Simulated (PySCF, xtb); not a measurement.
Si(CCH)(Cl)(Me)2 (C4H7ClSi), SMILES C[Si](C)(C#C)Cl.

GFN2-xTB (xtb) at its own geometry gives an orbital gap of 5.19 eV and a dipole moment of 2.06 D.

Geometry: B3LYP-D3(BJ)/def2-SVP.

**Question.** What does CAM-B3LYP/def2-TZVP (PySCF) give? (The exact figures need the calculation; the answer reports its results.)

**Answer.** gap 10.38 eV (levels -9.55 and 0.82 eV), dipole 2.13 D.
